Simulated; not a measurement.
Gas-phase electronic energies from the program, PBE0-D4/def2-TZVP geometries. CCSD(T)/CBS is the MP2 limit (def2-TZVPP, def2-QZVPP) plus CCSD(T) − MP2 in def2-TZVPP, frozen cores. Functionals use def2-TZVPP. B3LYP here is the variant with VWN-RPA as its local correlation; programs differ in this. For Ti outer-core shells are correlated without core-valence functions, which leaves a few kJ/mol of doubt a bond. Scalar relativity is left out up to krypton. One conformer a species, not always the lowest.

Reaction (redistribution): `[CH3][Ti]([OH])([OH])[OH]` + `CC1=CC(C)=[O+][B-](Cl)(Cl)O1` → `CC1=CC(C)=[O+][Ti-]([OH])([OH])([OH])[O]1` + `CB(Cl)Cl`

```
             level  ΔE (kcal/mol)  difference from CCSD(T)/CBS
           BLYP-D4          -12.2                         -3.1
         r2SCAN-D4          -11.3                         -2.2
          B3LYP-D4          -10.0                         -0.9
               PBE          -10.5                         -1.4
              BLYP          -12.8                         -3.7
            r2SCAN          -11.4                         -2.3
RPA@PBE/def2-TZVPP          -11.4                         -2.3
  CCSD(T)/def2-SVP          -14.2                         -5.1
      HF/CBS(def2)          -10.1                         -1.0
     MP2/CBS(def2)           -7.0                          2.1
       CCSD(T)/CBS           -9.1                            0
```

Largest T1 diagnostic among the species: 0.023, so the coupled-cluster value is less sure than usual.

From PBE to PBE0 (25 % exact exchange), in def2-TZVPP and without D4, ΔE moves by +2.5 kcal/mol. At CCSD(T), def2-SVP lies −5.1 kcal/mol from the extrapolated value and def2-TZVPP −1.4 kcal/mol. Leaving LDA and LC-ωPBE aside and taking each functional with its dispersion term where it has one, the values, not all of them listed here, spread over 5.1 kcal/mol, from BLYP-D4 to ωB97M-V. LDA lies +3.8 kcal/mol from PBE without D4.

CCSD(T)/CBS has its own doubt, a few kJ/mol and more with outer-core shells, so smaller differences from it don't rank the levels.

Wall-clock times of runs on species here (7 to 21 atoms): BLYP-D4/def2-TZVPP single point (4 runs), 1.1 to 14 s each on 4 to 5 threads, plus one NVIDIA H100 GPU for 2 of the runs; B97M-V/def2-TZVPP single point (4 runs), 5.5 to 15 s each on 4 to 5 threads, plus one NVIDIA H100 GPU for 2 of the runs; wB97M-V/def2-TZVPP single point (4 runs), 6.5 to 15 s each on 4 to 5 threads, plus one NVIDIA H100 GPU for 2 of the runs; PBE0-D4/def2-TZVP vibrational analysis (2 runs), 52 s to 2.8 min each on 4 threads. They ran on AMD EPYC 7R13 or Arm Neoverse V1 (where recorded). Some hosts and some GPUs were shared, and the program was a development build.
